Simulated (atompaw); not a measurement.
# Pseudopotential generation for V: PAW (atompaw), PBE, scalar-relativistic.

Input for atompaw 4.2.0.5:

```
V 23
GGA-PBE scalarrelativistic loggrid 1500 logderivrange -6 5 276
4 4 3 0 0 0
4 0 0
4 1 0
3 2 3
0 0 0
c
c
c
v
c
v
v
v
2
3.00 3.00 2.00 3.00
y
0.75
n
n
y
0.65
n
custom polynom vanderbiltortho sinc
3 0 ultrasoft
3.00
3.00
1.10
3.00
1.30
1.30
PWSCFOUT
UPFDX 0.0125d0 UPFXMIN -7.d0 UPFZMESH 23.d0
END
```

Command:

```bash
atompaw < V.input > V.log
```

Output (summary file):

```
[... start of the log left out ...]
   Valence                  :     -168.49362609647483

 PAW parameters:
       lmax =            2
         rc =    3.0128553059558079
        irc =         1101
   rc_shape =    3.0128553059558079
    rc_vloc =    2.0140391602612802
    rc_core =    3.0128553059558079
   Vloc: Non norm-conserving form with l= 3;e=   0.0000E+00
   Projector type: polynomial pseudization + Vanderbilt ortho.
   Sinc^2 compensation charge shape zeroed at rc

 Number of basis functions     6
 No.   n  nodes  l      Energy         Cp coeff         Occ
  1    4    3    0   -0.1308179E+01  0.2769447E+02  0.0000000E+00
  2  999    4    0    0.7500000E+00  0.9773345E+00  0.0000000E+00
  3    3    1    1   -0.4452802E+01 -0.4268194E+00  0.6000000E+01
  4    4    2    1   -0.9527436E+00  0.3893345E+01  0.0000000E+00
  5    3    0    2   -0.1566750E+01  0.1543020E+02  0.3000000E+01
  6  999    1    2    0.6500000E+00  0.1583772E+02  0.0000000E+00

 Eigenvalues of overlap operator (in the basis of projectors):
    1       -1.11032169E-02
    2        4.71104601E-01
    3        3.24296140E+00
    4        8.71020223E+00
    5        3.48252025E+01
    6        9.20323945E+01

The overlap operator has at least one negative eigenvalue!
It might be not positive definite...
Program is stopping.
This probably means that your projectors are too similar
or that your PAW basis is incomplete.
Advice: try to change your input parameters (f.i. : reference energies).
```

The run stopped because the overlap operator built from these waves and projectors is not positive definite.

The run took about 1.5 s on one core of a shared server CPU.
